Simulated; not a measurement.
Input:

Input:
```yaml
crystal:
  periodic: [false, false, false]
  atoms:
    - {symbol: Zn, position_ang: [-0.00008980, 0.00825935, 0.00149559]}
    - {symbol: O, position_ang: [1.15322027, 0.17235594, -1.33933898]}
    - {symbol: H, position_ang: [1.89052631, 0.76562089, -1.16732344]}
    - {symbol: O, position_ang: [-1.15147916, -0.33250027, 1.31034033]}
    - {symbol: H, position_ang: [-1.90176129, 0.26775330, 1.35444500]}
basis:
  gaussian:
    orbitals: def2-TZVP
hamiltonian:
  xc: {name: SVWN5}
relax: {f_tol: 0.003, max_steps: 100}
```

Problem. Which total energy does the run end on?

Solution. -1927.19707 Eh (SVWN5/def2-TZVP). The basis has 122 functions.
